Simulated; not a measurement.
The numbers below are computed, except where a source is named.
Cu V, 25 electrons, occupied as [Ar] 3d7. Level of theory: scalar-relativistic Kohn-Sham, SCAN, spin-polarised, spherical densities, finite nucleus; open shells are filled with parallel spins first; meta-GGA in the generalised Kohn-Sham scheme; Fermi nuclear charge, rms radius 3.8823 fm (a radial shooting solver on a logarithmic mesh with Libxc functionals).

Normalised radial functions P(r) = r R(r), r in bohr:

| r | 3s down | 3p down |
|---|---|---|
| 0.004309 | 0.1474 | 0.0054 |
| 0.006326 | 0.2016 | 0.0110 |
| 0.009362 | 0.2689 | 0.0226 |
| 0.01385 | 0.3410 | 0.0455 |
| 0.0205 | 0.3980 | 0.0893 |
| 0.0301 | 0.4013 | 0.1656 |
| 0.04455 | 0.2938 | 0.2912 |
| 0.06593 | 0.0235 | 0.4630 |
| 0.0968 | -0.3692 | 0.6249 |
| 0.1433 | -0.6898 | 0.6452 |
| 0.212 | -0.5540 | 0.3266 |
| 0.3138 | 0.2111 | -0.3694 |
| 0.4606 | 1.0916 | -1.0679 |
| 0.6817 | 1.3029 | -1.2438 |
| 1.009 | 0.7694 | -0.8107 |
| 1.481 | 0.2302 | -0.2978 |
| 2.192 | 0.0270 | -0.0493 |
| 3.244 | 0.0009 | -0.0027 |
| 4.801 | 0.0000 | 0.0000 |

3s down: eigenvalue -185.23 eV, 2 radial nodes at r = 0.0676, 0.287 bohr, <r> = 0.700 bohr, 90 % of the charge inside 1.04 bohr. 3p down: eigenvalue -140.35 eV, 1 radial node at r = 0.260 bohr, <r> = 0.728 bohr, 90 % of the charge inside 1.12 bohr.

Empty levels of this run are not shown, since the potential may be unsettled where no density lies.

Timing: the calculation behind this took 0.13 s on one thread (processor not recorded).
